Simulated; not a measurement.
U XXXVI, 57 electrons, occupied as [Kr] 4d10 4f11 (the NIST ground configuration). All-electron calculation, Dirac Kohn-Sham, LB94 model potential, spin-unpolarised, spherical densities, finite nucleus; open shells fill j = l - 1/2 first; Fermi nuclear charge, rms radius 5.8571 fm. Program: a radial shooting solver on a logarithmic mesh with Libxc functionals.

Normalised radial functions P(r) = r R(r) (large component), r in bohr:

```
   r/bohr * 4s1/2, o 4d5/2 (the largest magnitude, 2.03, reaches the edge; | marks zero, & curves that meet)
 0.001277                             o    *
 0.001624                             o    *
 0.002081                             o     *
 0.002645                             o      *
 0.003362                             o      *
 0.004274                             o       *
 0.005477                             o       *
 0.006963                             o      *
 0.008852                             o     *
  0.01134                             o   *
  0.01442                             |&
  0.01833                          *  |o
   0.0233                      *      | o
  0.02986                  *          |   o
  0.03796                 *           |     o
  0.04826                    *        |        o
  0.06185                           * |            o
  0.07862                             |       *      o
  0.09995                             |              o*
   0.1271                             |          o    *
   0.1628                             |o  *
    0.207                *o           |
   0.2631   *   o                     |
   0.3372  * o                        |
   0.4286        o  *                 |
   0.5449                 o   *       |
   0.6927                        o  * |
   0.8877                            o*
    1.128                             &
```

4s1/2: eigenvalue -2511.6 eV, 3 radial nodes at r = 0.0155, 0.0643, 0.172 bohr, <r> = 0.314 bohr, 90 % of the charge inside 0.449 bohr. 4d5/2: eigenvalue -1815.6 eV, 1 radial node at r = 0.165 bohr, <r> = 0.348 bohr, 90 % of the charge inside 0.510 bohr.

Time and hardware: the calculation behind this needed 0.25 s (wall time) on one thread (processor not recorded).
